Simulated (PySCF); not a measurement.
The PySCF input:
```python
from pyscf import gto, scf, dft

mol = gto.M(
    atom='''
N    -1.11207951    0.18770142   -0.08796653
N    -0.06669695   -0.37241031    0.09662560
O     1.03142941    0.16162027   -0.00757669
''',
    basis='cc-pvdz',
    spin=2,
    verbose=4,
)

mf = dft.UKS(mol)
mf.xc = 'wb97x'
mf.grids.atom_grid = (99, 590)
mf.grids.prune = None
mf.kernel()
```

Q: Predict the nuclear repulsion energy from WB97X/cc-pVDZ in PySCF.

A: 59.5981 Eh

Q: What <S^2> does WB97X/cc-pVDZ give?

A: 2.007

Q: What number of basis functions does WB97X/cc-pVDZ give?

A: 42

Q: What is the computed total energy (WB97X/cc-pVDZ)?

A: -184.517910 Ha

Q: What dipole moment does WB97X/cc-pVDZ give?

A: 0.59 D

Q: Estimate the Mulliken (on the basis functions themselves) charges in atom order that WB97X/cc-pVDZ returns for this input.

A: N1 -0.07, N2 0.13, O3 -0.06

These values belong to the state on which the SCF converged, which isn't shown to be the lowest.

Q: Roughly what does it cost on one core?

A: about 11 core-seconds (a rough figure).
